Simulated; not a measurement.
Isoelectronic series with 13 electrons, all held in the configuration [Ne] 3s2 3p1, which need not be the ground one along the series. Method: Dirac Kohn-Sham, LDA (Slater exchange, Perdew-Wang correlation), spin-unpolarised, spherical densities, finite nucleus; open shells are shared between the two j in proportion to 2j + 1; Fermi nuclear charge, rms radius of each element as measured or else 0.836 A^(1/3) + 0.57 fm; computed with a radial shooting solver on a logarithmic mesh with Libxc functionals. Total energies (hartree) and orbital eigenvalues (hartree):

ion    E (hartree)      3p3/2      3p1/2
Al      -241.76613   -0.10210   -0.10272
Sc8+    -739.62659   -6.17480   -6.20395
Cu16+  -1522.86979  -19.57092  -19.73404
Rb24+  -2598.96826  -40.17507  -40.71189
Rh32+  -3979.01123  -68.03640  -69.38818
I40+   -5678.13457  -103.2438  -106.1368
Pm48+   -7716.5058  -145.9161  -151.4697
Tm56+  -10120.7919  -196.2004  -206.0740
Ir64+  -12926.5568  -254.2733  -270.8714
At72+  -16181.7777  -320.3414  -347.1160
Np80+  -19952.2152  -394.6429  -436.5543
Md88+  -24331.8196  -477.4479  -541.7111
Mt96+  -29458.3450  -569.0585  -666.4172

Cost: 13 timed runs behind this took 0.04 to 0.08 s of wall time each (median 0.04 s), on one thread (processor not recorded).
